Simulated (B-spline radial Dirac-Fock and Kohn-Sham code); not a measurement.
X-ray scattering factor of Bh⁸⁷⁺

System: Bh⁸⁷⁺, configuration [Ar] 3d2 (predicted ground configuration).

Level of theory: Dirac-Fock densities; an atomic code on a B-spline grid. f₀ is the Fourier transform of the spherical electron density, S the Waller-Hartree incoherent function, and s = sin θ/λ. The electron scattering factor follows from the Mott-Bethe formula f_e = 0.023934 Å⁻¹·(Z − f₀)/s².

```
s (Å⁻¹)      f₀      S   f_e (Å)
      0  20.000  0.000         –
   0.04  19.998  0.002  1301.441
   0.05  19.997  0.003   832.933
   0.06  19.996  0.005   578.434
   0.08  19.992  0.008   325.382
    0.1  19.988  0.013   208.255
   0.12  19.982  0.019   144.631
   0.15  19.972  0.029    92.574
   0.18  19.960  0.042    64.297
   0.23  19.935  0.069    39.392
   0.28  19.904  0.102    26.589
   0.35  19.850  0.158    17.027
   0.43  19.775  0.238    11.291
   0.53  19.659  0.358     7.442
   0.66  19.475  0.549     4.809
   0.81  19.218  0.814     3.202
      1  18.827  1.210     2.110
   1.24  18.240  1.791     1.382
   1.53  17.416  2.582     0.916
   1.89  16.267  3.641     0.608
   2.34  14.727  4.993     0.403
   2.89  12.848  6.569     0.270
   3.57  10.754  8.298     0.181
```

f₀ starts at the number of electrons, 20. The sum of ⟨r²⟩ over the electrons is 0.1669 bohr². For an ion f_e diverges as s goes to zero, because of the net charge.

Values without a named source are computed, but for edge energies of neutral atoms, which are taken from tables.
